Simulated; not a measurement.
Correlation energies from several functionals, in hartree. Species: Zr4+ [Kr]; Ba49+ [He] 2s2 2p3; Lr+ [Rn] 5f14 7s2. Calculated with a radial shooting solver on a logarithmic mesh with Libxc functionals: non-relativistic Kohn-Sham, exchange-only B88, spin-polarised, spherical densities, point nucleus. Every spin shell is full or empty, so the densities are truly spherical. Functionals are evaluated on that one density, not self-consistently.

functional     Zr4+     Ba49+      Lr+
PW92        -3.4736  -0.86361  -11.047
VWN5        -3.4892  -0.86600  -11.090
PZ          -3.4719  -0.84875  -11.062
Chachiyo    -3.4271  -0.84041  -10.937
PW91        -2.0173  -0.30492  -7.1160
AM05        -3.2172  -0.77490  -10.466
OP (B88)    -1.7759  -0.29663  -5.5950
B95         -2.2733  -0.40686  -8.3345

Run times: 3 timed runs behind this needed 0.07 to 0.33 s of wall time each, on one thread (processor not recorded).
